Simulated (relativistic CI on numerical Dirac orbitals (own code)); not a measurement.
# Cf³⁺ (5f9) in a crystal field

Calculated by Dirac-Coulomb-Breit CI, separate exchange-only KLI orbitals for each configuration, model QED, valence Slater integrals scaled by 0.7, one configuration in a parametric crystal field (own radial code).

Field parameters in Wybourne normalisation; cubic f-shell fields have B⁴₄ = √(5/14) B⁴₀ and B⁶₄ = −√(7/2) B⁶₀. The field is a parameter set, without covalency.

S and J are read from ⟨S²⟩ = S(S + 1) and ⟨J²⟩ = J(J + 1) of each level; they are not fictitious spins.

Oh, B40 = 2770, B60 = 1190 cm⁻¹, the lowest 16 levels:

| E (cm⁻¹) | Degeneracy | Irrep | S | J |
| --- | --- | --- | --- | --- |
| 0.0 | 2 | Γ6 | 2.13 | 7.49 |
| 70.5 | 4 | Γ8 | 2.13 | 7.49 |
| 249 | 2 | Γ7 | 2.15 | 7.49 |
| 564 | 4 | Γ8 | 2.12 | 7.48 |
| 668 | 4 | Γ8 | 2.13 | 7.48 |
| 6022 | 4 | Γ8 | 1.76 | 4.66 |
| 6465 | 2 | Γ6 | 1.77 | 4.68 |
| 6652 | 4 | Γ8 | 1.75 | 4.59 |
| 6777 | 4 | Γ8 | 1.97 | 5.41 |
| 6838 | 2 | Γ6 | 1.95 | 5.37 |
| 7015 | 4 | Γ8 | 2.03 | 5.56 |
| 7241 | 2 | Γ7 | 2.03 | 5.59 |
| 8425 | 2 | Γ7 | 2.30 | 6.47 |
| 8602 | 4 | Γ8 | 2.29 | 6.44 |
| 8803 | 2 | Γ6 | 2.31 | 6.49 |
| 8838 | 4 | Γ8 | 2.28 | 6.40 |

Principal g values of the ground doublet: 6.34, 6.34, 6.34.

D3d, B20 = -1680, B40 = 2850, B43 = 1890, B60 = 960, B63 = -480, B66 = 1800 cm⁻¹, the lowest 10 levels:

| E (cm⁻¹) | Degeneracy | Irrep | S | J |
| --- | --- | --- | --- | --- |
| 0.0 | 2 | Γ4 | 2.14 | 7.49 |
| 104 | 2 | Γ5+Γ6 | 2.13 | 7.49 |
| 295 | 2 | Γ4 | 2.13 | 7.49 |
| 531 | 2 | Γ4 | 2.13 | 7.49 |
| 678 | 2 | Γ5+Γ6 | 2.13 | 7.49 |
| 941 | 2 | Γ5+Γ6 | 2.12 | 7.47 |
| 1023 | 2 | Γ4 | 2.13 | 7.48 |
| 1057 | 2 | Γ4 | 2.13 | 7.49 |
| 6104 | 2 | Γ5+Γ6 | 1.78 | 4.76 |
| 6424 | 2 | Γ4 | 1.77 | 4.73 |

Principal g values of the ground doublet: 1.35, 10.08, 10.08.

The next free-ion level lies 6059 cm⁻¹ above the lowest; the field splits the ground level into components whose J stays near 15/2 as long as their spread is small against that gap.

Levels of this model without a field, named by their leading LS term (the scale mimics covalency, so terms lie below those of the real free ion): 6H°_15/2 0, 4F°_9/2 6059, 6F°_11/2 6586, 6H°_13/2 8278, 4D°_3/2 10974, 6F°_11/2 11806, 6H°_9/2 12958, 6F°_7/2 13335 cm⁻¹.
